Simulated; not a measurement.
A nudged elastic band was laid between two geometries of BH4NO + H2O (10 atoms, charge 0, multiplicity 1).

Method: RKS PBE-D4/6-31G*.

```
movable images  : 7
climbing image  : yes
spring          : 5.0 eV/Å²
optimiser       : quadratic models (default)
start path      : through a guess of the saddle point
force threshold : 0.05 eV/Å
iteration limit : 60
end points      : relaxed
```

Image 0:

```xyz
10
Properties=species:S:1:pos:R:3
B -0.054 -0.458 -0.252
H 0.027 -0.962 0.846
O 1.034 -0.288 -1.078
H 1.857 -0.519 -0.613
N -1.327 -0.028 -0.728
H -2.192 -0.315 -0.279
H -1.451 0.283 -1.691
O -0.274 2.225 1.050
H -0.782 1.706 0.383
H -0.522 1.781 1.885
```

Image 8:

```xyz
10
Properties=species:S:1:pos:R:3
B 0.061 0.445 -0.623
H -0.710 0.493 3.176
O 1.299 -0.069 -0.975
H 1.213 -0.852 -1.546
N -1.176 -0.092 -1.109
H -1.237 -0.869 -1.761
H -2.090 0.253 -0.829
O 0.117 1.530 0.245
H -0.769 1.892 0.421
H -0.393 0.694 2.523
```

Which bonds break or form, and what moves?

Bonds broken: B1–H2, O8–H10. Bonds formed: B1–O8, H2–H10. BH4NO + H2O becomes BH4NO2 + H2.

What energy profile does the band end with?

The run converged. The highest image is number 3 of 0 to 8, 138.8 kJ/mol above the first end and 210.6 kJ/mol above the last; the last end lies 71.8 kJ/mol below the first. The profile has 2 maxima (images 3, 6) with wells between them (image 5): this band takes more than one step, which may be the mechanism or a detour left from its start path. Neighbouring images differ by up to 2.0 eV, so the band resolves the path poorly. A vibrational analysis at the climbing image gives one clearly imaginary mode, 1285i cm⁻¹: a first-order saddle point. The orbitals stay closed-shell, which can raise the energy where a bond breaks towards radicals; this wasn't checked here.

```
image  path coordinate (Å)  energy (kJ/mol)  B1–H2 (Å)  O8–H10 (Å)  B1–O8 (Å)
    0                 0.00              0.0       1.21        0.98       2.99
    1                 1.03             30.9       1.22        0.98       2.71
    2                 2.06             39.6       1.22        0.99       2.42
    3                 3.09            138.8       1.45        1.24       1.60
    4                 4.43            -55.8       2.64        2.18       1.39
    5                 5.78            -71.2       3.51        2.52       1.39
    6                 7.12            -42.7       3.68        2.54       1.38
    7                 8.45            -57.6       3.66        2.79       1.39
    8                 9.78            -71.8       3.88        2.48       1.39
```

What is the geometry of the highest image?


```xyz
10
Properties=species:S:1:pos:R:3:forces:R:3
B -0.063 0.332 -0.020 0.00 0.00 0.00
H -0.201 -0.356 1.246 0.00 0.00 0.00
O 1.204 0.180 -0.587 0.00 0.00 0.00
H 1.242 -0.661 -1.081 0.00 0.00 0.00
N -1.317 0.088 -0.752 0.00 0.00 0.00
H -2.038 -0.474 -0.301 0.00 0.00 0.00
H -1.221 -0.190 -1.729 0.00 0.00 0.00
O -0.076 1.729 0.766 0.00 0.00 0.00
H -0.967 2.081 0.542 0.00 0.00 0.00
H -0.246 0.695 1.437 0.00 0.00 0.00
```

The band took 43 iterations and about 15 core-minutes.

The run took 15 min on 1 thread of Arm Neoverse N1 (shared host), peak memory 0.13 GiB.
